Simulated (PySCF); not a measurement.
**How the method moves the proton affinities of N,N-dimethylaniline**

Structure: `CN(C)c1ccccc1` (C8H11N). Atom numbers as in the mapped SMILES `[CH3:1][N:2]([CH3:3])[c:4]1[cH:5][cH:6][cH:7][cH:8][cH:9]1`. These are map numbers, not IUPAC locants.

All levels share the PBE0-D3(BJ)/def2-SVP structures and the GFN2-xTB thermal terms; only the single-point energies (PySCF) change. Values are proton affinities (298 K, kJ/mol).

At LC-ωPBE/6-31G* (grid 2, guess atom):
```csv
quantity,value
N2,956
C7,936
C5,925
C6,807
```

**Question.** What does ωB97X-D3(BJ)/def2-TZVP give?

**Answer.** N2: 957 (change 2); C7: 929 (change -7); C5: 918 (change -7); C6: 806 (change -1).

Note: 6-31G* is a small basis, whose errors can reach tens of kJ/mol; the order of C7 and C5 is undecided: the gaps lie inside the method's error (some 20 kJ/mol, one structure a species); in free energy N2 and C7 (by 17.5 kJ/mol) differ by less than the method's error (some 20 kJ/mol), so that order is undecided.

Differences come from unrounded values, so a last digit can differ from that of the printed terms.

Cost: of two timed runs behind this (inputs of 20 atoms), the shorter took 2.8 min of wall time and the longer 15 min, on one thread of Intel Xeon Platinum 8488C. The hosts were shared with other jobs, which can slow a run.
